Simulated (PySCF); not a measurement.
Constitutional and geometric isomers with formula CH6OSi. Gas-phase values, no solvent. One relaxed conformer stands for each flexible species; it need not be the lowest. Strings in code marks are SMILES.

The HOMO from two functionals at the same geometries (r2SCAN-D4/def2-TZVP), both in PySCF: PBE-D3(BJ)/def2-TZVP and r2SCAN-D4/def2-TZVP. 

```tsv
species	r2SCAN-D4/def2-TZVP (eV)
`OC[SiH3]` (H–O–C–Si torsion 60°)	-6.38
`CO[SiH3]`	-7.00
`C[SiH2]O` (C–Si–O–H torsion 70°)	-7.28
```

What does PBE-D3(BJ)/def2-TZVP give for each?


- `OC[SiH3]` (H–O–C–Si torsion 60°): -6.07
- `CO[SiH3]`: -6.66
- `C[SiH2]O` (C–Si–O–H torsion 70°): -6.94
Over these rows, drawn at random from the members with no instability flagged (it was tested for open shells, ions and some series alone), PBE minus r2SCAN-D4: mean +0.33 eV, from +0.31 eV to +0.35 eV.
